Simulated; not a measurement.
The gradient vanishes at this geometry of F3H3Si3 (point group C1).

```xyz
9

Si    -1.0758    -0.8421    -0.0691
F      1.9166    -0.8309    -1.4593
F      2.3193    -0.6853     1.0432
Si    -0.2672     1.3173     0.1741
Si     1.2454    -0.3899    -0.0888
F     -0.6648     2.6917    -0.5360
H     -2.0642    -1.5509     0.7873
H     -1.2340    -1.2279    -1.5000
H     -0.1752     1.5179     1.6486
```
Charge 0, spin multiplicity 1.

Problem. Is this stationary point a minimum or a saddle point for PBE0/def2-TZVP, restricted as run? Give the evidence from the Hessian.

Solution. Minimum. Modes (cm⁻¹): 88, 97, 152, 163, 229, 263, 313, 338, 427, 463, 535, 582 (the lowest ones).
